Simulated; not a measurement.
Minus the highest occupied eigenvalue as an estimate of the ionisation energy, Pm20+ to Pm39+. The LB94 potential has the -1/r tail that LDA and GGA lack but no energy functional. Method: Dirac Kohn-Sham, LB94 model potential, spin-unpolarised, spherical densities, finite nucleus; open shells fill j = l - 1/2 first; Fermi nuclear charge, rms radius 4.962 fm; computed with a radial shooting solver on a logarithmic mesh with Libxc functionals.

| species | configuration | HOMO | -e(HOMO) (eV) | <r> (bohr) | IE, NIST (eV) | kind |
|---|---|---|---|---|---|---|
| Pm20+ | [Kr] 4d5 | 4d5/2 | 607.16 | 0.608 | 609 | theory |
| Pm21+ | [Kr] 4d4 | 4d3/2 | 650.80 | 0.594 | 651 | theory |
| Pm22+ | [Kr] 4d3 | 4d3/2 | 689.39 | 0.587 | 689 | theory |
| Pm23+ | [Kr] 4d2 | 4d3/2 | 728.66 | 0.580 | 730 | theory |
| Pm24+ | [Kr] 4d1 | 4d3/2 | 768.61 | 0.573 | 767 | theory |
| Pm25+ | [Kr] | 4p3/2 | 917.75 | 0.566 | 916 | theory |
| Pm26+ | [Ar] 3d10 4s2 4p5 | 4p3/2 | 958.91 | 0.561 | 956 | theory |
| Pm27+ | [Ar] 3d10 4s2 4p4 | 4p3/2 | 1000.6 | 0.556 | 998 | theory |
| Pm28+ | [Ar] 3d10 4s2 4p3 | 4p3/2 | 1042.8 | 0.551 | 1040 | theory |
| Pm29+ | [Ar] 3d10 4s2 4p2 | 4p1/2 | 1121.2 | 0.529 | 1113 | theory |
| Pm30+ | [Ar] 3d10 4s2 4p1 | 4p1/2 | 1165.8 | 0.524 | 1158 | theory |
| Pm31+ | [Ar] 3d10 4s2 | 4s1/2 | 1276.7 | 0.520 | 1261 | theory |
| Pm32+ | [Ar] 3d10 4s1 | 4s1/2 | 1322.7 | 0.515 | 1309 | semi-emp. |
| Pm33+ | [Ar] 3d10 | 3d5/2 | 2236.7 | 0.231 | 2251 | theory |
| Pm34+ | [Ar] 3d9 | 3d5/2 | 2334.3 | 0.228 | 2344 | theory |
| Pm35+ | [Ar] 3d8 | 3d5/2 | 2433.5 | 0.226 | 2443 | theory |
| Pm36+ | [Ar] 3d7 | 3d5/2 | 2534.3 | 0.223 | 2549 | theory |
| Pm37+ | [Ar] 3d6 | 3d5/2 | 2636.6 | 0.221 | 2652 | theory |
| Pm38+ | [Ar] 3d5 | 3d5/2 | 2740.3 | 0.219 | 2755 | theory |
| Pm39+ | [Ar] 3d4 | 3d3/2 | 2876.1 | 0.213 | 2892 | theory |

Reference values: NIST Atomic Spectra Database (exp. = measured, semi-emp. = semi-empirical, theory = theoretical value adopted there). Spin polarisation and multiplet splitting are left out.

Beside tabulated values, note that spin-unpolarised runs miss the spin-polarisation part of the exchange energy of open shells.

Time and hardware: 20 timed runs behind this took 0.14 to 0.26 s of wall time each (median 0.2 s), on one thread (processor not recorded).
